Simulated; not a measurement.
Cf LII, configuration [Kr] 4d10 4f1.

Method: Dirac Kohn-Sham, relativistic LDA (MacDonald-Vosko exchange, VWN5 correlation), spin-unpolarised, spherical densities, finite nucleus; open shells fill j = l - 1/2 first; Fermi nuclear charge, rms radius 5.84 fm (estimated from 0.836 A^(1/3) + 0.57 fm); computed with a radial shooting solver on a logarithmic mesh with Libxc functionals.

Energy parts (eV):
| part | energy |
|---|---|
| total | -848543.53 |
| kinetic | 1083314.02 |
| electron-nucleus | -2105332.91 |
| Hartree | 182514.40 |
| exchange-correlation | -9039.03 |

Orbitals (lengths in bohr, moments of r in powers of bohr; <r^-3> diverges for s and p1/2):
| orbital | occ. | eigenvalue (eV) | <r^-3> | <r^2> | <r> |
|---|---|---|---|---|---|
| 1s1/2 | 2 | -136498.0 | - | 0.0002205 | 0.01247 |
| 2s1/2 | 2 | -28159.39 | - | 0.003209 | 0.05143 |
| 2p1/2 | 2 | -27336.68 | - | 0.002175 | 0.04124 |
| 2p3/2 | 4 | -22159.27 | 44060 | 0.003329 | 0.05225 |
| 3s1/2 | 2 | -9069.999 | - | 0.02052 | 0.1334 |
| 3p1/2 | 2 | -8692.892 | - | 0.01826 | 0.1247 |
| 3p3/2 | 4 | -7459.542 | 11470 | 0.02401 | 0.1437 |
| 3d3/2 | 4 | -6872.180 | 2054 | 0.01782 | 0.1234 |
| 3d5/2 | 6 | -6629.202 | 1525 | 0.01932 | 0.1289 |
| 4s1/2 | 2 | -3967.289 | - | 0.08489 | 0.2741 |
| 4p1/2 | 2 | -3795.555 | - | 0.08262 | 0.2694 |
| 4p3/2 | 4 | -3406.481 | 3752 | 0.1018 | 0.2995 |
| 4d3/2 | 4 | -3141.267 | 667.9 | 0.09472 | 0.2873 |
| 4d5/2 | 6 | -3065.355 | 486.2 | 0.09992 | 0.2954 |
| 4f5/2 | 1 | -2745.567 | 134.7 | 0.08090 | 0.2672 |
| 4f7/2 | 0 | -2721.866 | 125.8 | 0.08293 | 0.2707 |

The highest occupied level is 4f5/2 at -2745.6 eV. Summed over all electrons, <r^2> = 2.187 bohr^2, which gives a Langevin (diamagnetic) susceptibility term of -1.73 x 10^-6 cm^3/mol. The density falls to 0.001 e/bohr^3 at r = 0.85 bohr. The electron density at the nucleus is 1.007e+07 e/bohr^3. For comparison, the ionisation energy in NIST's Atomic Spectra Database is 2750 eV (theoretical). In exact Kohn-Sham theory the highest level is minus the ionisation energy, but local and semilocal functionals leave it too shallow, through self-interaction and a potential that decays too fast; potentials with the right tail come closer.

Beside tabulated values, note that spin-unpolarised runs miss the spin-polarisation part of the exchange energy of open shells.

The calculation behind this took 0.12 s of wall time on one thread (processor not recorded).
